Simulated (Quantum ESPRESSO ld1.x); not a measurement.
Results of a calculation; reference values are marked as such.
The aim is neutral curium in [Rn] 5f7 6d1 7s2. What will ld1.x (Quantum ESPRESSO 7.5) do with this input?

```
 &input
    zed=96.0,
    iswitch=1,
    rel=2,
    dft='PZ',
    config='[Rn] 5f7 6d1 7s2',
    verbosity='high',
    cau_fact=73.81,
    prefix='ld1',
    max_out_wfc=37,
    file_charge='ld1.rho',
 /
```

Answer. Crashed. The program stops in dirsol with "no classical turning point found": with c below Z the Dirac equation of a point nucleus has no 1s solution.

Output (excerpt):

```
     Program LD1 v.7.5 starts

 %%%%%%%%%%%%%%%%%%%%%%%%%%%%%%%%%%%%%%%%%%%%%%%%%%%%%%%%%%%%%%%%%%%%%%%%%%%%%%
     Error in routine dirsol (1):
     no classical turning point found
 %%%%%%%%%%%%%%%%%%%%%%%%%%%%%%%%%%%%%%%%%%%%%%%%%%%%%%%%%%%%%%%%%%%%%%%%%%%%%%

     stopping ...
```

Run on one thread of a shared host, so times are rough (Intel(R) Xeon(R) Processor @ 2.60GHz): 0.52 s of CPU time, 0.54 s wall.
